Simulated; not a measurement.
A nudged elastic band was laid between two geometries of AlH3O + FGeH3 (10 atoms, charge 0, multiplicity 1).

Computed with an electronic-structure code, RKS PBE-D4/def2-SVP.

- movable images: 9
- climbing image: yes
- spring: 5.0 eV/Å²
- optimiser: quadratic models (default)
- start path: through a guess of the saddle point
- force threshold: 0.05 eV/Å
- iteration limit: 60
- end points: relaxed

First end point:

```xyz
10
Properties=species:S:1:pos:R:3
Ge 0.574 0.398 -0.152
F 0.228 -0.696 1.222
H 2.093 0.674 -0.010
H -0.267 1.674 0.062
H 0.249 -0.382 -1.443
O -2.273 -0.645 0.310
Al -3.916 -1.147 0.381
H -4.412 -2.164 1.514
H -4.854 -0.528 -0.747
H -1.561 -0.923 0.925
```

Last end point:

```xyz
10
Properties=species:S:1:pos:R:3
Ge -0.237 0.066 -0.500
F -0.389 0.204 2.502
H 0.935 -0.836 -0.058
H -0.007 1.563 -0.196
H -0.587 -0.158 -1.998
O -1.712 -0.455 0.444
Al -3.260 -1.151 0.083
H -3.611 -1.462 -1.444
H -4.201 -1.413 1.338
H -1.069 -0.097 1.892
```

(1) Which bonds break or form, and what moves?

(2) What energy profile does the band end with?

(3) What is the geometry of the highest image?

(4) What are the harmonic wavenumbers there?

Results:

(1) Bonds broken: Ge1–F2, O6–H10. Bonds formed: Ge1–O6, F2–H10. AlH3O + FGeH3 becomes AlGeH5O + FH.

(2) It converged. The highest image is number 6 of 0 to 10, 72.7 kJ/mol above the first end and 60.0 kJ/mol above the last; the last end lies 12.7 kJ/mol above the first. A vibrational analysis at the climbing image gives one clearly imaginary mode, 294i cm⁻¹: a first-order saddle point. The orbitals stay closed-shell, which can raise the energy where a bond breaks towards radicals; this wasn't checked here.

```
image  path coordinate (Å)  energy (kJ/mol)  Ge1–F2 (Å)  O6–H10 (Å)  Ge1–O6 (Å)
    0                 0.00              0.0        1.79        0.98        3.07
    1                 1.29              0.6        1.79        0.98        3.12
    2                 2.59              1.7        1.79        0.98        3.26
    3                 3.88              4.0        1.79        0.98        3.58
    4                 5.17             10.1        1.79        0.98        3.59
    5                 6.46             24.1        1.80        0.98        2.81
    6                 7.75             72.7        2.04        1.09        2.06
    7                 8.05             57.5        2.23        1.28        1.95
    8                 8.36             30.6        2.48        1.45        1.88
    9                 8.66             15.5        2.75        1.57        1.84
   10                 8.96             12.7        3.01        1.62        1.83
```

(3) 
```xyz
10
Properties=species:S:1:pos:R:3:forces:R:3
Ge -0.039 0.055 -0.178 0.00 0.00 0.00
F -0.305 0.708 1.733 0.00 0.00 0.00
H 1.165 -0.788 0.314 0.00 0.00 0.00
H 0.222 1.524 -0.599 0.00 0.00 0.00
H -0.531 -0.664 -1.494 0.00 0.00 0.00
O -1.885 -0.407 0.610 0.00 0.00 0.00
Al -3.374 -1.212 0.184 0.00 0.00 0.00
H -3.458 -1.816 -1.282 0.00 0.00 0.00
H -4.490 -1.255 1.316 0.00 0.00 0.00
H -1.445 0.115 1.457 0.00 0.00 0.00
```

(4) 294i, 75, 103, 114, 138, 342, 464, 546, 591, 624, 660, 732, 763, 854, 905, 933, 1007, 1143, 1909, 1934, 1959, 2068, 2100, 2156 cm⁻¹.

Time of the run: 5.8 min on 4 threads of Arm Neoverse V1, with other jobs on the host, peak memory 0.16 GiB.
